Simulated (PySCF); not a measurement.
## Hs⁶⁹⁺: ionisation energy

Hs⁶⁹⁺ [Kr] 4d3 (4F) → Hs⁷⁰⁺ [Kr] 4d2 (3F), as a difference of total energies. Calculation: PySCF 2.14, in an even-tempered Gaussian basis (17 s from 12 bohr⁻², ratio 2.5; 14 p from 16 bohr⁻², ratio 2.5; 8 d from 16 bohr⁻², ratio 2.5; 4 f from 66 bohr⁻², ratio 2.7; 3 g from 99 bohr⁻², ratio 2.7); scalar relativity by spin-free X2C-1e. Correlated levels: outer shells: [Ar] 3d10 frozen; virtual orbitals above 40 to 60 times the deepest correlated orbital energy dropped. The calculations carry no spin-orbit coupling.

| method | ionisation energy (eV) |
| --- | --- |
| UHF | 5047.9 |
| LDA | 5049.3 |
| PBE | 5049.5 |
| PBE0 | 5049.6 |
| r2SCAN | 5050.2 |
| BHandHLYP | 5049.5 |
| B3LYP | 5049.7 |
| MP2 (outer shells) | 5047.7 |
| SCS-MP2 (outer shells) | 5047.6 |

Spin-orbit coupling is strong in these open shells (close to jj coupling). The scalar numbers leave it out and a first-order estimate fails, so it can dominate the gap to the real levels.

Breit and QED terms and the two-electron picture change are absent.

For comparison: 5110 ± 50 eV (theoretical estimate listed by NIST; NIST Atomic Spectra Database, ionization energies).
